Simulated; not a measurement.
Species: Pb6+. Configuration: [Xe] 4f14 5d7 6p1 (not the ground configuration). Calculated with a radial shooting solver on a logarithmic mesh with Libxc functionals: scalar-relativistic Kohn-Sham, PBEsol, spin-polarised, spherical densities, finite nucleus; open shells are filled with parallel spins first (spin-orbit coupling, left out, can overturn this in heavy ions); Fermi nuclear charge, rms radius 5.5012 fm.

Normalised radial functions P(r) = r R(r), r in bohr:

```
   r/bohr * 4f up, o 6p down (the largest magnitude, 1.5, reaches the edge; | marks zero, & curves that meet)
0.0006118                             &
0.0008225                             &
 0.001106                             &
 0.001487                             &
 0.001983                             &
 0.002666                             &
 0.003585                             &
 0.004819                             &
 0.006479                             &
 0.008711                             *o
  0.01171                             *o
  0.01562                             * o
    0.021                             * o
  0.02824                             *  o
  0.03796                             *  o
  0.05104                             |*o
  0.06862                             o *
  0.09226                           o |   *
   0.1231                         o   |        *
   0.1654                           o |              *
   0.2224                             | o                   *
   0.2991                             |    o                     *
   0.4021                             |  o                       *
   0.5406                         o   |                     *
   0.7268                     o       |             *
   0.9694                        o    |      *
    1.303                             | *   o
    1.752                             *             o
    2.356                             *             o
    3.167                             *      o
    4.258                             * o
    5.725                             &
```

4f up: eigenvalue -219.93 eV, 0 radial nodes, <r> = 0.453 bohr, 90 % of the charge inside 0.719 bohr. 6p down (empty): eigenvalue -59.830 eV, 4 radial nodes at r = 0.0692, 0.198, 0.469, 1.12 bohr, <r> = 2.12 bohr, 90 % of the charge inside 2.98 bohr.

The calculation behind this took 0.21 s of wall time on one thread (processor not recorded).
